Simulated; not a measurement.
A short molecular-dynamics run on `C[OH+][Al-]([CH3])([CH3])[OH]`.

```yaml
crystal:
  periodic: [false, false, false]
  atoms:
    - {symbol: C, position_ang: [1.247850, 1.149640, -1.573441]}
    - {symbol: O, position_ang: [0.510743, 1.260803, -0.356813]}
    - {symbol: Al, position_ang: [-0.268356, -0.250992, 0.685277]}
    - {symbol: C, position_ang: [0.421285, -1.838662, -0.243641]}
    - {symbol: C, position_ang: [-2.202244, 0.062106, 0.789583]}
    - {symbol: O, position_ang: [0.719798, 0.363512, 1.996078]}
    - {symbol: H, position_ang: [1.591277, 2.136899, -1.884925]}
    - {symbol: H, position_ang: [2.094245, 0.470383, -1.459245]}
    - {symbol: H, position_ang: [0.567348, 0.751412, -2.322811]}
    - {symbol: H, position_ang: [1.066605, 1.570804, 0.379371]}
    - {symbol: H, position_ang: [0.062984, -1.919400, -1.276098]}
    - {symbol: H, position_ang: [0.091294, -2.751106, 0.265351]}
    - {symbol: H, position_ang: [1.515343, -1.875929, -0.269127]}
    - {symbol: H, position_ang: [-2.689889, -0.073468, -0.181810]}
    - {symbol: H, position_ang: [-2.687170, -0.638058, 1.478982]}
    - {symbol: H, position_ang: [-2.443703, 1.071927, 1.136276]}
    - {symbol: H, position_ang: [0.383589, 0.509830, 2.877194]}
basis:
  gaussian: {orbitals: "6-31G*"}
hamiltonian: {xc: {name: PBE}, dispersion: d3bjatm}
md: {timestep: 0.5 fs, n_steps: 30, ensemble: nvt_langevin, temperature: 300, initial_velocities: maxwell_boltzmann, friction: 0.01, seed: 36}
```

```sh
$ dft run in.yaml --threads 4 --pin off --events-out ev --progress --plain --max-ram 11315MiB
```

```json
{"step": "0", "time (fs)": "0.0", "potential energy (eV)": "-13970.1714", "kinetic (eV)": "0.6204", "T (K)": "282", "conserved (eV)": "–"}
{"step": "1", "time (fs)": "0.5", "potential energy (eV)": "-13970.1598", "kinetic (eV)": "0.6191", "T (K)": "282", "conserved (eV)": "–"}
{"step": "2", "time (fs)": "1.0", "potential energy (eV)": "-13970.1341", "kinetic (eV)": "0.5766", "T (K)": "262", "conserved (eV)": "–"}
{"step": "3", "time (fs)": "1.5", "potential energy (eV)": "-13970.0962", "kinetic (eV)": "0.5666", "T (K)": "258", "conserved (eV)": "–"}
{"step": "4", "time (fs)": "2.0", "potential energy (eV)": "-13970.0506", "kinetic (eV)": "0.5405", "T (K)": "246", "conserved (eV)": "–"}
{"step": "5", "time (fs)": "2.5", "potential energy (eV)": "-13970.0035", "kinetic (eV)": "0.4843", "T (K)": "220", "conserved (eV)": "–"}
{"step": "6", "time (fs)": "3.0", "potential energy (eV)": "-13969.9588", "kinetic (eV)": "0.4421", "T (K)": "201", "conserved (eV)": "–"}
{"step": "7", "time (fs)": "3.5", "potential energy (eV)": "-13969.9168", "kinetic (eV)": "0.3987", "T (K)": "181", "conserved (eV)": "–"}
{"step": "8", "time (fs)": "4.0", "potential energy (eV)": "-13969.8791", "kinetic (eV)": "0.3524", "T (K)": "160", "conserved (eV)": "–"}
{"step": "9", "time (fs)": "4.5", "potential energy (eV)": "-13969.8464", "kinetic (eV)": "0.3230", "T (K)": "147", "conserved (eV)": "–"}
{"step": "10", "time (fs)": "5.0", "potential energy (eV)": "-13969.8185", "kinetic (eV)": "0.2934", "T (K)": "134", "conserved (eV)": "–"}
{"step": "11", "time (fs)": "5.5", "potential energy (eV)": "-13969.7956", "kinetic (eV)": "0.2752", "T (K)": "125", "conserved (eV)": "–"}
{"step": "12", "time (fs)": "6.0", "potential energy (eV)": "-13969.7762", "kinetic (eV)": "0.2490", "T (K)": "113", "conserved (eV)": "–"}
{"step": "13", "time (fs)": "6.5", "potential energy (eV)": "-13969.7621", "kinetic (eV)": "0.2544", "T (K)": "116", "conserved (eV)": "–"}
{"step": "14", "time (fs)": "7.0", "potential energy (eV)": "-13969.7550", "kinetic (eV)": "0.2815", "T (K)": "128", "conserved (eV)": "–"}
{"step": "15", "time (fs)": "7.5", "potential energy (eV)": "-13969.7554", "kinetic (eV)": "0.2874", "T (K)": "131", "conserved (eV)": "–"}
{"step": "16", "time (fs)": "8.0", "potential energy (eV)": "-13969.7664", "kinetic (eV)": "0.3186", "T (K)": "145", "conserved (eV)": "–"}
{"step": "17", "time (fs)": "8.5", "potential energy (eV)": "-13969.7891", "kinetic (eV)": "0.3311", "T (K)": "151", "conserved (eV)": "–"}
{"step": "18", "time (fs)": "9.0", "potential energy (eV)": "-13969.8219", "kinetic (eV)": "0.3855", "T (K)": "175", "conserved (eV)": "–"}
{"step": "19", "time (fs)": "9.5", "potential energy (eV)": "-13969.8609", "kinetic (eV)": "0.4271", "T (K)": "194", "conserved (eV)": "–"}
{"step": "20", "time (fs)": "10.0", "potential energy (eV)": "-13969.8984", "kinetic (eV)": "0.4507", "T (K)": "205", "conserved (eV)": "–"}
{"step": "21", "time (fs)": "10.5", "potential energy (eV)": "-13969.9254", "kinetic (eV)": "0.4820", "T (K)": "219", "conserved (eV)": "–"}
{"step": "22", "time (fs)": "11.0", "potential energy (eV)": "-13969.9347", "kinetic (eV)": "0.4664", "T (K)": "212", "conserved (eV)": "–"}
{"step": "23", "time (fs)": "11.5", "potential energy (eV)": "-13969.9245", "kinetic (eV)": "0.4768", "T (K)": "217", "conserved (eV)": "–"}
{"step": "24", "time (fs)": "12.0", "potential energy (eV)": "-13969.8961", "kinetic (eV)": "0.4525", "T (K)": "206", "conserved (eV)": "–"}
{"step": "25", "time (fs)": "12.5", "potential energy (eV)": "-13969.8581", "kinetic (eV)": "0.4219", "T (K)": "192", "conserved (eV)": "–"}
{"step": "26", "time (fs)": "13.0", "potential energy (eV)": "-13969.8219", "kinetic (eV)": "0.3841", "T (K)": "175", "conserved (eV)": "–"}
{"step": "27", "time (fs)": "13.5", "potential energy (eV)": "-13969.7989", "kinetic (eV)": "0.3867", "T (K)": "176", "conserved (eV)": "–"}
{"step": "28", "time (fs)": "14.0", "potential energy (eV)": "-13969.7947", "kinetic (eV)": "0.3839", "T (K)": "175", "conserved (eV)": "–"}
{"step": "29", "time (fs)": "14.5", "potential energy (eV)": "-13969.8012", "kinetic (eV)": "0.4255", "T (K)": "194", "conserved (eV)": "–"}
{"step": "30", "time (fs)": "15.0", "potential energy (eV)": "-13969.8052", "kinetic (eV)": "0.4284", "T (K)": "195", "conserved (eV)": "–"}
```

Velocities are drawn at the set temperature; a run this short doesn't reach equilibrium.

Frames (Å, forces in eV/Å):

```xyz
17
time=0.0 fs
C     1.248    1.150   -1.573    0.164   -0.042   -0.094
O     0.511    1.261   -0.357   -0.744    0.091   -0.340
Al   -0.268   -0.251    0.685   -0.359   -0.350   -0.188
C     0.421   -1.839   -0.244   -0.039    0.144    0.057
C    -2.202    0.062    0.790    0.126   -0.008    0.005
O     0.720    0.364    1.996    0.790    0.136   -0.349
H     1.591    2.137   -1.885    0.127    0.345   -0.128
H     2.094    0.470   -1.459    0.316   -0.252    0.003
H     0.567    0.751   -2.323   -0.244   -0.136   -0.234
H     1.067    1.571    0.379    0.472    0.213    0.687
H     0.063   -1.919   -1.276   -0.099   -0.030   -0.333
H     0.091   -2.751    0.265   -0.098   -0.279    0.165
H     1.515   -1.876   -0.269    0.352   -0.023   -0.018
H    -2.690   -0.073   -0.182   -0.157   -0.033   -0.307
H    -2.687   -0.638    1.479   -0.157   -0.219    0.217
H    -2.444    1.072    1.136   -0.101    0.321    0.101
H     0.384    0.510    2.877   -0.350    0.122    0.755
17
time=1.5 fs
C     1.241    1.148   -1.569    0.799    0.509   -0.619
O     0.508    1.254   -0.363   -0.574    0.193    0.397
Al   -0.271   -0.253    0.684   -0.171   -0.192   -0.028
C     0.429   -1.832   -0.245   -0.395   -0.669   -0.328
C    -2.193    0.068    0.792    0.113   -0.229   -1.302
O     0.714    0.366    2.004    0.660    0.179   -0.156
H     1.614    2.148   -1.863   -0.179   -0.042   -0.048
H     2.115    0.491   -1.485    0.078   -0.341    0.136
H     0.573    0.768   -2.345   -0.178   -0.074   -0.039
H     1.048    1.584    0.398    0.151   -0.039    0.124
H     0.071   -1.964   -1.292    0.021    0.177    0.184
H     0.105   -2.768    0.264    0.003    0.195    0.032
H     1.519   -1.904   -0.287    0.436    0.104    0.034
H    -2.681   -0.049   -0.206    0.100   -0.247    0.309
H    -2.676   -0.586    1.491   -0.542   -0.977    0.541
H    -2.496    1.040    1.109   -0.066    1.415    0.418
H     0.414    0.520    2.904   -0.254    0.036    0.344
17
time=3.0 fs
C     1.235    1.147   -1.565    1.427    0.750   -1.171
O     0.505    1.248   -0.370   -0.433    0.284    1.106
Al   -0.275   -0.256    0.681    0.061   -0.024    0.135
C     0.436   -1.827   -0.248   -0.341   -1.362   -0.758
C    -2.184    0.075    0.790   -0.473   -0.068   -1.378
O     0.709    0.370    2.009    0.394    0.327    0.617
H     1.630    2.157   -1.846   -0.396   -0.279   -0.002
H     2.139    0.506   -1.511   -0.335   -0.279    0.246
H     0.575    0.786   -2.369   -0.040   -0.006    0.241
H     1.031    1.591    0.418   -0.127   -0.287   -0.407
H     0.075   -2.006   -1.309    0.139    0.397    0.668
H     0.123   -2.782    0.261    0.020    0.497   -0.021
H     1.531   -1.933   -0.306    0.187    0.271    0.081
H    -2.671   -0.034   -0.224    0.209   -0.429    0.648
H    -2.677   -0.555    1.514   -0.455   -1.053    0.274
H    -2.553    1.034    1.092    0.188    1.420    0.369
H     0.439    0.536    2.939   -0.025   -0.157   -0.650
17
time=4.5 fs
C     1.231    1.146   -1.563    1.805    0.781   -1.514
O     0.501    1.243   -0.374   -0.403    0.296    1.411
Al   -0.280   -0.258    0.680    0.356    0.105    0.312
C     0.440   -1.825   -0.251    0.092   -1.719   -0.759
C    -2.175    0.081    0.787   -1.532    0.529   -0.438
O     0.704    0.373    2.016    0.296    0.382    0.894
H     1.640    2.156   -1.831   -0.485   -0.309    0.003
H     2.152    0.511   -1.530   -0.613   -0.227    0.338
H     0.580    0.801   -2.391    0.020    0.032    0.458
H     1.019    1.592    0.427   -0.225   -0.399   -0.635
H     0.080   -2.035   -1.307    0.116    0.503    0.648
H     0.134   -2.784    0.262    0.003    0.586   -0.003
H     1.549   -1.960   -0.318   -0.280    0.439    0.133
H    -2.657   -0.027   -0.229    0.144   -0.549    0.624
H    -2.687   -0.545    1.541   -0.042   -0.624   -0.387
H    -2.604    1.057    1.084    0.737    0.445    0.062
H     0.472    0.551    2.964    0.010   -0.274   -1.147
17
time=6.0 fs
C     1.231    1.146   -1.564    1.612    0.628   -1.473
O     0.496    1.237   -0.377   -0.617    0.144    1.138
Al   -0.284   -0.261    0.679    0.657    0.181    0.442
C     0.445   -1.825   -0.256    0.589   -1.634   -0.517
C    -2.168    0.087    0.784   -2.384    1.124    0.520
O     0.699    0.376    2.022    0.386    0.240    0.244
H     1.639    2.150   -1.816   -0.352   -0.043   -0.077
H     2.145    0.507   -1.537   -0.523   -0.292    0.364
H     0.585    0.816   -2.405    0.005    0.029    0.535
H     1.001    1.584    0.423   -0.008   -0.260   -0.399
H     0.082   -2.051   -1.295    0.000    0.483    0.321
H     0.141   -2.770    0.268   -0.070    0.394    0.097
H     1.565   -1.984   -0.329   -0.677    0.582    0.174
H    -2.646   -0.024   -0.220   -0.003   -0.625    0.315
H    -2.697   -0.548    1.555    0.296   -0.197   -0.848
H    -2.644    1.092    1.077    1.253   -0.548   -0.164
H     0.506    0.561    2.966   -0.165   -0.206   -0.673
17
time=7.5 fs
C     1.233    1.147   -1.567    1.122    0.437   -1.114
O     0.488    1.232   -0.378   -0.811   -0.033    0.583
Al   -0.288   -0.263    0.680    0.896    0.219    0.528
C     0.450   -1.827   -0.261    0.694   -1.156   -0.177
C    -2.165    0.095    0.781   -2.703    1.277    1.080
O     0.695    0.380    2.029    0.542   -0.076   -1.134
H     1.627    2.148   -1.798   -0.096    0.217   -0.171
H     2.124    0.491   -1.533   -0.287   -0.313    0.319
H     0.587    0.832   -2.408   -0.068   -0.024    0.423
H     0.987    1.570    0.410    0.286   -0.018    0.055
H     0.079   -2.051   -1.280   -0.137    0.359   -0.083
H     0.148   -2.746    0.281   -0.218   -0.005    0.246
H     1.565   -2.004   -0.334   -0.586    0.649    0.152
H    -2.639   -0.033   -0.209   -0.142   -0.613   -0.032
H    -2.702   -0.555    1.553    0.460    0.074   -0.996
H    -2.661    1.117    1.068    1.461   -1.023   -0.245
H     0.538    0.567    2.952   -0.413    0.029    0.568
17
time=9.0 fs
C     1.237    1.149   -1.571    0.648    0.427   -0.494
O     0.478    1.226   -0.377   -0.883   -0.092    0.087
Al   -0.290   -0.263    0.681    0.976    0.215    0.523
C     0.456   -1.830   -0.268    0.326   -0.619    0.267
C    -2.167    0.105    0.779   -2.373    0.948    0.990
O     0.690    0.384    2.033    0.590   -0.267   -1.855
H     1.615    2.154   -1.778    0.152    0.261   -0.228
H     2.093    0.463   -1.518    0.003   -0.283    0.202
H     0.586    0.854   -2.401   -0.231   -0.132    0.110
H     0.979    1.554    0.400    0.491    0.162    0.409
H     0.074   -2.040   -1.271   -0.260    0.187   -0.408
H     0.147   -2.718    0.302   -0.327   -0.303    0.273
H     1.551   -2.016   -0.332   -0.060    0.600    0.077
H    -2.635   -0.058   -0.201   -0.199   -0.487   -0.252
H    -2.697   -0.559    1.532    0.379    0.087   -0.734
H    -2.646    1.122    1.056    1.269   -0.868   -0.191
H     0.564    0.583    2.946   -0.499    0.166    1.225
17
time=10.5 fs
C     1.242    1.150   -1.575    0.425    0.649    0.175
O     0.467    1.221   -0.376   -0.620    0.093    0.010
Al   -0.292   -0.265    0.682    0.907    0.203    0.452
C     0.462   -1.834   -0.274   -0.414   -0.326    0.611
C    -2.173    0.118    0.779   -1.469    0.039    0.100
O     0.685    0.389    2.035    0.511   -0.146   -1.220
H     1.608    2.171   -1.763    0.270   -0.077   -0.201
H     2.064    0.429   -1.497    0.163   -0.124    0.042
H     0.584    0.875   -2.391   -0.410   -0.249   -0.251
H     0.978    1.540    0.404    0.377    0.115    0.305
H     0.067   -2.021   -1.276   -0.243    0.036   -0.354
H     0.140   -2.697    0.333   -0.325   -0.304    0.044
H     1.534   -2.019   -0.322    0.611    0.468   -0.021
H    -2.639   -0.089   -0.199   -0.102   -0.252   -0.189
H    -2.681   -0.558    1.497    0.047   -0.181   -0.108
H    -2.606    1.109    1.042    0.684    0.036    0.040
H     0.581    0.604    2.959   -0.412    0.019    0.565
17
time=12.0 fs
C     1.248    1.151   -1.578    0.004    0.563    0.418
O     0.456    1.215   -0.377   -0.157    0.423    0.291
Al   -0.293   -0.265    0.683    0.766    0.159    0.362
C     0.466   -1.839   -0.277   -0.971   -0.201    0.658
C    -2.180    0.131    0.779   -0.355   -1.345   -1.324
O     0.683    0.393    2.036    0.432    0.126   -0.098
H     1.605    2.183   -1.750    0.378   -0.284   -0.181
H     2.037    0.396   -1.477    0.232    0.057   -0.124
H     0.571    0.893   -2.388   -0.273   -0.243   -0.266
H     0.986    1.522    0.413    0.047   -0.042   -0.052
H     0.051   -1.997   -1.289   -0.038   -0.079    0.069
H     0.135   -2.681    0.367   -0.271   -0.212   -0.274
H     1.532   -2.014   -0.309    0.880    0.360   -0.124
H    -2.648   -0.126   -0.204    0.124    0.126    0.129
H    -2.665   -0.559    1.455   -0.396   -0.581    0.697
H    -2.552    1.095    1.029   -0.102    1.425    0.384
H     0.585    0.620    2.981   -0.300   -0.250   -0.564
17
time=13.5 fs
C     1.252    1.154   -1.580   -0.413    0.096    0.440
O     0.445    1.209   -0.377    0.255    0.677    0.393
Al   -0.293   -0.265    0.683    0.595    0.078    0.285
C     0.468   -1.844   -0.278   -0.852   -0.230    0.705
C    -2.189    0.142    0.777    0.310   -2.549   -1.971
O     0.679    0.395    2.037    0.419    0.246    0.370
H     1.611    2.187   -1.738    0.443   -0.343   -0.174
H     2.021    0.366   -1.459    0.082    0.370   -0.294
H     0.554    0.906   -2.392    0.086   -0.150   -0.035
H     0.992    1.498    0.418   -0.181   -0.095   -0.247
H     0.030   -1.977   -1.297    0.199   -0.169    0.423
H     0.127   -2.671    0.396   -0.135   -0.069   -0.575
H     1.549   -2.001   -0.298    0.385    0.323   -0.197
H    -2.655   -0.161   -0.202    0.220    0.488    0.226
H    -2.654   -0.575    1.426   -0.553   -0.536    1.084
H    -2.498    1.103    1.020   -0.604    2.221    0.590
H     0.584    0.628    2.991   -0.255   -0.360   -1.023
17
time=15.0 fs
C     1.255    1.157   -1.584   -0.655   -0.446    0.506
O     0.431    1.204   -0.379    0.603    0.859    0.320
Al   -0.293   -0.265    0.684    0.423   -0.020    0.213
C     0.468   -1.848   -0.278   -0.422   -0.192    0.848
C    -2.197    0.148    0.769    0.096   -2.072   -1.168
O     0.675    0.397    2.036    0.459    0.169    0.090
H     1.629    2.184   -1.730    0.419   -0.311   -0.162
H     2.011    0.343   -1.442   -0.137    0.661   -0.448
H     0.538    0.915   -2.393    0.398   -0.066    0.109
H     0.998    1.471    0.415   -0.300   -0.047   -0.256
H     0.007   -1.964   -1.291    0.331   -0.240    0.477
H     0.123   -2.666    0.414   -0.001   -0.007   -0.725
H     1.573   -1.984   -0.296   -0.300    0.285   -0.234
H    -2.657   -0.183   -0.196    0.116    0.695    0.015
H    -2.649   -0.608    1.417   -0.326    0.160    0.839
H    -2.452    1.155    1.025   -0.436    0.848    0.286
H     0.578    0.627    2.984   -0.269   -0.274   -0.711
```

Hardware: 4 threads of an Arm Neoverse V2 on a shared host. Wall time 44 s, peak host memory 0.17 GiB.
